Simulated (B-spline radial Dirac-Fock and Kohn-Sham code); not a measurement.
## The M4-N45N45 Auger spectrum of Md⁷⁺

System: the Md⁷⁺ ion, configuration 1s2 2s2 2p6 3s2 3p6 3d10 4s2 4p6 4d10 4f14 5s2 5p6 5d10 5f8 6s2 6p6.

Input file task.json (cfg lists n, l and occupation; rrms is the nuclear radius in fm):

```json
{"items": [{
  "Z": 101,
  "q": 7,
  "cfg": [[1, 0, 2], [2, 0, 2], [2, 1, 6], [3, 0, 2], [3, 1, 6], [3, 2, 10], [4, 0, 2], [4, 1, 6], [4, 2, 10], [4, 3, 14], [5, 0, 2], [5, 1, 6], [5, 2, 10], [5, 3, 8], [6, 0, 2], [6, 1, 6]],
  "A": 258,
  "rrms": 5.8921,
  "do": ["binding", "quiet", "double"]
}]}
```

Command: `python xray_run.py task.json out`

Calculated with an atomic code on a B-spline grid, using relaxed Dirac-Fock hole states (ΔSCF) with Breit and QED corrections and a finite nucleus. The two-hole levels come from diagonalising the Coulomb interaction among the jj configurations; intensities are independent-particle Coulomb rates. Kinetic energies are from the vacuum level. Correlation and solid-state effects are left out. Open outer shells are spectators and are not coupled to the holes.

```csv
kinetic energy (eV),J,leading jj holes (weight),leading LS term (weight)
2487.0,0,N4N4 (1.00),³P0 (0.54)
2500.6,2,N4N4 (1.00),³F2 (0.63)
2565.4,4,N4N5 (1.00),¹G4 (0.84)
2566.3,1,N4N5 (1.00),³P1 (1.00)
2568.6,2,N4N5 (1.00),³P2 (0.51)
2574.0,3,N4N5 (1.00),³F3 (1.00)
2626.8,0,N5N5 (1.00),¹S0 (0.54)
2638.3,2,N5N5 (1.00),¹D2 (0.49)
2643.0,4,N5N5 (1.00),³F4 (0.84)
```

The intensity is shared as follows: 2565.4 eV 28.7 %, 2500.6 eV 25.8 %, 2574.0 eV 14.3 %, 2568.6 eV 13.3 %, 2566.3 eV 8.9 %, 2487.0 eV 8.5 %, 2638.3 eV 0.4 %, 2643.0 eV 0.2 %, 2626.8 eV 0.1 %.

The strongest line, by its leading LS label ¹G4, lies at 2565.4 eV. The mean weight of the leading component is 1.00 in jj and 0.71 in LS coupling, so jj labels describe these levels better.

Run: 90 s of CPU time on 1 thread of Neoverse-N1 (shared host), peak memory 0.62 GiB.
